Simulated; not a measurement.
Q: The lawrencium ion Lr+, [Rn] 5f14 7s2. Calculated with a radial shooting solver on a logarithmic mesh with Libxc functionals: non-relativistic Kohn-Sham, r2SCAN, spin-polarised, spherical densities, point nucleus; meta-GGA in the generalised Kohn-Sham scheme. Every spin shell is full or empty, so the densities are truly spherical. Functionals are evaluated on that one density, not self-consistently. Rank these orbital-free kinetic functionals by their error against the exact value of the orbitals, and give that value: Thomas-Fermi, von Weizsacker, TF + vW, TF + vW/9, TF + vW/5, LC94, APBEK, Perdew 92, Thakkar, Pearson, LKT, PG1, DePristo-Kress, Ernzerhof.

A: Exact: 33557.3 hartree. From best to worst, with 100 (|E| - |E exact|)/|E exact| (equal figures are ties): LC94 +0.05, APBEK +0.06, DePristo-Kress -0.19, Ernzerhof -0.44, Perdew 92 -0.62, TF + vW/9 -0.63, Pearson -0.75, Thakkar -0.83, TF + vW/5 +2.26, Thomas-Fermi -4.24, PG1 +11.27, LKT +14.49, TF + vW +28.28, von Weizsacker -67.49.

Run time: the run behind this took 0.48 s of wall time on one thread (processor not recorded).
